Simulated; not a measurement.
Stretching the Ge1–H2 bond in GeHI (SMILES [GeH][I]) (multiplicity 1 held, fragments rigid). Energies count from the point at 1.601 Å.
Geometry at that point (charge 0, multiplicity 1):
```tsv
atom	x (Å)	y (Å)	z (Å)
Ge	-0.9106	-0.7551	1.0568
H	-1.9308	-1.2404	-0.0782
I	0.5862	0.4793	-0.6366
```

Restricted levels (R-, RO-) in cc, def2 and unpolarised 6-31G sets keep to the state of the molecule at rest. U- levels take the lowest unrestricted solution at each point, which mixes spins at long bonds. Active spaces are followed from a long bond inwards. Curves can end on different states.

Correlated levels freeze the cores. Filled d and f shells under p-block atoms count as core.

Run with an electronic-structure code (Gaussian orbitals). Each number belongs to the level named beside it. In def2 rows elements past Kr take small-core potentials, without spin–orbit coupling.

```csv
level,energy at R = 5.125 Å (eV)
U-MP2/def2-SVP,2.702
R-SCS-MP2/def2-SVP,___
U-SCS-MP2/def2-SVP,2.794
R-CCSD/def2-SVP,3.240
U-CCSD/def2-SVP,2.841
U-CCSD(T)/def2-SVP,2.851
R-CCSDT/def2-SVP,2.878
"SC-NEVPT2 on CASSCF(2,2)/def2-SVP",2.718
"FIC-MRCISD+Q on CASSCF(2,2)/def2-SVP",2.852
```

At this long bond R-CCSD, built on a closed-shell reference, ends too high, which is a failure of the method and not the bond's true energy.

**Question.** Fill in the missing entries.

**Answer.** 
- R-SCS-MP2/def2-SVP, energy at R = 5.125 Å (eV): 3.539 (also too high: perturbation theory on a closed-shell reference fails for a broken bond)

Doubts at one or more of the structures used: a spin-contaminated determinant (U-MP2/def2-SVP, U-SCS-MP2/def2-SVP, U-CCSD/def2-SVP, U-CCSD(T)/def2-SVP); a restricted determinant that unrestricted orbitals would lower (R-SCS-MP2/def2-SVP, R-CCSD/def2-SVP, R-CCSDT/def2-SVP); other coupled-cluster roots lie near (R-CCSD/def2-SVP, R-CCSDT/def2-SVP); T1 above 0.05 (R-CCSD/def2-SVP, R-CCSDT/def2-SVP).

The program is an electronic-structure code.
